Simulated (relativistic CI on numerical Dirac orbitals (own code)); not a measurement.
Radial Dirac CI calculation of Ra³⁺.

Command:

```sh
python run_levels.py task.json out
```

Input:

```
atom Ra  Z=88  charge=3  electrons=85
nucleus A=226  rms_radius_fm=5.7211
hamiltonian dirac-coulomb  breit=on  qed=on  c_scale=1
orbitals kli  potential=per-configuration
slater_scale 1
correlation none
mixing on
grid step=0.0125 r_max=64.9
scf mixing=0.4 start=green max_iterations=67 tolerance=2e-08 node_fill=5
configurations
  [Xe] 4f14 5d10 6s2 6p5
  [Xe] 4f14 5d10 6s2 6p4 6d
  [Xe] 4f14 5d10 6s 6p6
  [Xe] 4f14 5d10 6s2 6p3 6d2
  [Xe] 4f14 5d10 6s2 6p4 6f
end
```

Output:

```
SCF 1: [Xe] 4f14 5d10 6s2 6p5
 iter      energy (Ha)   residual   last orbital (Ha)
    1    -24970.942165   3.94e+00     -2.58007
    2    -25023.652283   1.26e+00     -1.66103
    3    -25024.231408   3.36e-01     -1.39579
    4    -25025.325107   1.85e-01     -1.42820
    5    -25024.744185   1.99e-02     -1.39827
    6    -25024.666065   1.14e-02     -1.39352
    7    -25024.703205   7.89e-04     -1.39581
    8    -25024.702241   5.85e-04     -1.39597
    9    -25024.700522   1.83e-05     -1.39587
   10    -25024.700433   5.16e-06     -1.39588
   11    -25024.700451   9.03e-07     -1.39588
   12    -25024.700449   1.44e-08     -1.39588
SCF 2: [Xe] 4f14 5d10 6s2 6p4 6d
 iter      energy (Ha)   residual   last orbital (Ha)
    1    -24970.678591   3.93e+00     -1.47789
    2    -25022.939656   1.26e+00     -0.93268
    3    -25023.530143   3.38e-01     -0.79852
    4    -25024.580404   1.89e-01     -0.80869
    5    -25024.021439   2.27e-02     -0.79465
    6    -25023.938199   1.08e-02     -0.79207
    7    -25023.973572   9.23e-04     -0.79316
    8    -25023.971650   3.85e-04     -0.79320
    9    -25023.970521   6.51e-06     -0.79318
   10    -25023.970465   6.66e-06     -0.79318
   11    -25023.970489   1.38e-06     -0.79318
   12    -25023.970486   1.17e-08     -0.79318
SCF 3: [Xe] 4f14 5d10 6s 6p6
 iter      energy (Ha)   residual   last orbital (Ha)
    1    -24970.412716   3.93e+00     -2.58007
    2    -25022.859116   1.26e+00     -1.66642
    3    -25023.459614   3.38e-01     -1.40711
    4    -25024.522246   1.86e-01     -1.44476
      ... 20 steps not shown
SCF 5: [Xe] 4f14 5d10 6s2 6p4 6f
 iter      energy (Ha)   residual   last orbital (Ha)
    1    -24970.952939   3.91e+00     -0.61223
    2    -25022.472032   1.26e+00     -0.46519
    3    -25023.066863   3.34e-01     -0.40175
    4    -25024.091178   1.71e-01     -0.40098
    5    -25023.553057   2.06e-02     -0.39419
    6    -25023.492972   7.88e-03     -0.39106
    7    -25023.509805   2.73e-03     -0.39106
    8    -25023.518038   3.06e-04     -0.39107
    9    -25023.517069   4.78e-06     -0.39105
   10    -25023.517070   3.48e-06     -0.39105
   11    -25023.517065   6.65e-07     -0.39105
   12    -25023.517064   1.43e-07     -0.39105
   13    -25023.517064   2.75e-08     -0.39105
   14    -25023.517064   1.46e-09     -0.39105
orbital energies (Ha): 5s -9.2703  5p1/2 -7.3543  5p3/2 -6.0072  5d3/2 -3.2731  5d5/2 -3.0899  6s -2.0914  6p1/2 -1.5931  6p3/2 -1.3959
configuration averages (Ha): Dirac-Coulomb, Breit, QED
  6s2 6p5                     -25024.700449   31.615753   22.201573
  6s2 6p4 6d                  -25023.970486   31.614166   22.201458
  6s 6p6                      -25023.905186   31.615785   22.198647
  6s2 6p3 6d2                 -25023.197705   31.612385   22.201307
  6s2 6p4 6f                  -25023.517064   31.614113   22.201580
levels: no., configuration, term, J, E (cm-1), weight
   1 6s2 6p5                2P*  3/2              0.0  0.99
   2 6s2 6p5                2P*  1/2          56156.1  0.98
   3 6s2 6p4 6d             4D   3/2         132096.4  0.43
   4 6s2 6p4 6d             4D   5/2         132524.5  0.57
   5 6s2 6p4 6d             2P   1/2         133988.0  0.43
   6 6s2 6p4 6d             4D   7/2         134569.7  0.55
   7 6s2 6p4 6d             4F   9/2         138487.8  0.74
   8 6s2 6p4 6d             2S   1/2         139811.6  0.32
   9 6s2 6p4 6d             2F   7/2         140223.0  0.56
  10 6s2 6p4 6d             2D   3/2         148319.4  0.53
  11 6s2 6p4 6d             2D   5/2         155884.5  0.42
  12 6s2 6p4 6d             2D   3/2         160380.8  0.37
  13 6s2 6p4 6d             2D   5/2         163273.9  0.36
  14 6s 6p6                 2S   1/2         176861.0  0.40
lowest total energy -24970.993683 Ha
end: converged
```

Against the reference input this run has: node fill of the KLI weights 5. The reference run ends at -24972.032712 Ha with Breit and QED terms. The iteration limit was 67 against 150. This setting is bad on purpose; its numbers may not be properties of the ion.

With so few configurations and no correlation, terms lie too far apart (by 10 to 50 % or more near neutrality), their order can be wrong, and levels of other configurations are missing.
